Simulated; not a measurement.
Molecule: C2H9ClSi2, net charge 0, singlet state. SMILES: C[SiH](C)[SiH2]Cl

Atoms: C1, Si2, C3, Si4, Cl5, H6, H7, H8, H9, H10, H11, H12, H13, H14. Bonds: C1-Si2, C1-H6, C1-H7, C1-H8, Si2-C3, Si2-Si4, Si2-H9, C3-H10, C3-H11, C3-H12, Si4-Cl5, Si4-H13, Si4-H14.

Optimised bond lengths (Å) and angles (degrees) at several levels: HF/def2-TZVP with the program; SVWN5/def2-TZVP with the program; PBE/def2-TZVP with the program; r2SCAN/def2-TZVP with the program; B3LYP-D3(BJ)/def2-TZVP with the program; PBE0/def2-TZVP with the program; wB97X-V/def2-TZVP with the program.

| coordinate | HF/def2-TZVP | SVWN5/def2-TZVP | PBE/def2-TZVP | r2SCAN/def2-TZVP | B3LYP-D3(BJ)/def2-TZVP | PBE0/def2-TZVP | wB97X-V/def2-TZVP |
|---|---|---|---|---|---|---|---|
| C1-Si2 | 1.882 | 1.861 | 1.887 | 1.876 | 1.879 | 1.875 | 1.877 |
| C1-H6 | 1.086 | 1.102 | 1.100 | 1.093 | 1.092 | 1.093 | 1.094 |
| C1-H7 | 1.085 | 1.101 | 1.099 | 1.092 | 1.091 | 1.092 | 1.094 |
| Si2-C3 | 1.882 | 1.861 | 1.887 | 1.876 | 1.879 | 1.875 | 1.877 |
| Si2-Si4 | 2.369 | 2.321 | 2.356 | 2.344 | 2.344 | 2.346 | 2.343 |
| Si2-H9 | 1.485 | 1.502 | 1.504 | 1.494 | 1.489 | 1.494 | 1.492 |
| Si4-Cl5 | 2.083 | 2.072 | 2.093 | 2.080 | 2.090 | 2.077 | 2.078 |
| Si4-H13 | 1.475 | 1.498 | 1.498 | 1.487 | 1.482 | 1.487 | 1.484 |
| Si2-C1-H6 | 110.5 | 110.9 | 110.4 | 110.6 | 110.7 | 110.5 | 110.7 |
| Si2-C1-H7 | 111.3 | 111.6 | 111.2 | 111.5 | 111.4 | 111.3 | 111.4 |
| Si2-C1-H8 | 111.1 | 109.9 | 110.8 | 110.6 | 110.4 | 110.7 | 110.5 |
| H6-C1-H7 | 107.9 | 108.1 | 108.0 | 108.0 | 108.0 | 108.0 | 108.0 |
| H6-C1-H8 | 108.0 | 108.2 | 108.2 | 108.0 | 108.1 | 108.1 | 108.1 |
